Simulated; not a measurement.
Compare A (`C1=N[SiH2]O[SiH2]1`) with its isomer B (`[SiH3]OC1=N[SiH2]1`).

Gas-phase electronic energies from the program, PBE0-D4/def2-TZVP geometries. CBS: MP2 limit from def2 TZ/QZ plus the TZ coupled-cluster correction, frozen cores. Functionals use def2-TZVPP. B3LYP here is the variant with VWN-RPA as its local correlation; programs differ in this.

A:

```xyz
10

C    -1.0178    0.7966    0.4201
N    -0.9590    0.7696   -0.8534
Si    0.3443   -0.2494   -1.4552
O     1.0423   -0.8207   -0.0633
Si    0.3065   -0.2616    1.3054
H    -1.7960    1.4031    0.9017
H    -0.2038   -1.3575   -2.2702
H     1.3058    0.5564   -2.2418
H     1.2397    0.5335    2.1431
H    -0.2618   -1.3700    2.1135
```

B:

Z-matrix (Å, degrees):
```
Si
O 1 1.695
H 1 1.479 2 103.0
H 1 1.480 2 110.2 3 118.5
H 1 1.480 2 110.2 3 -118.5
C 2 1.317 1 119.1 3 -180.0
Si 6 1.772 2 160.1 1 180.0
N 6 1.279 2 130.4 1 -0.0
H 7 1.479 6 122.4 2 -81.0
H 7 1.479 6 122.4 2 81.0
```

**Question.** Which isomer does CCSD(T)/CBS put lower? Give the gap. (Estimate.)

**Answer.** The program gave: A, by 280.0 kJ/mol.

**Question.** Give E(B) − E(A) in kJ/mol with ωB97M-V, MP2/def2-TZVPP, HF/def2-TZVPP, CCSD(T)/def2-TZVPP, PBE0-D4, B3LYP-D4, B3LYP. (An estimate is asked.)

**Answer.** Computed: ωB97M-V 271.2, MP2/def2-TZVPP 273.5, HF/def2-TZVPP 289.6, CCSD(T)/def2-TZVPP 273.7, PBE0-D4 264.3, B3LYP-D4 268.7, B3LYP 263.2. None reverses the order clearly.

Largest T1 diagnostic: 0.015.

The D4 term adds +5.4 kJ/mol with B3LYP and +2.6 kJ/mol with PBE0; it sums over pairs of atoms, weighted by their polarisabilities, and B3LYP, whose exchange is more repulsive, gets the larger term. In def2-TZVPP, CCSD(T) changes the Hartree–Fock value by −15.9 kJ/mol (the triples alone add −5.0 kJ/mol) and MP2 changes it by −16.1 kJ/mol.

Wall-clock times of runs on species here (10 atoms): PBE0-D4/def2-TZVPP single point (2 runs), 1.6 to 4.2 s each; B3LYP-D4/def2-TZVPP single point (2 runs), 2.4 to 6.5 s each; wB97M-V/def2-TZVPP single point (2 runs), 5.5 to 15 s each; PBE0-D4/def2-TZVP relaxation (2 runs), 12 to 38 s each; CCSD(T)/def2-TZVPP single point (2 runs), 28 s to 2.4 min each; PBE0-D4/def2-TZVP vibrational analysis, 2.6 min. They ran on 4 threads of Arm Neoverse V1 or Intel Xeon 6975P-C (where recorded). Some hosts were shared, and the program was a development build.
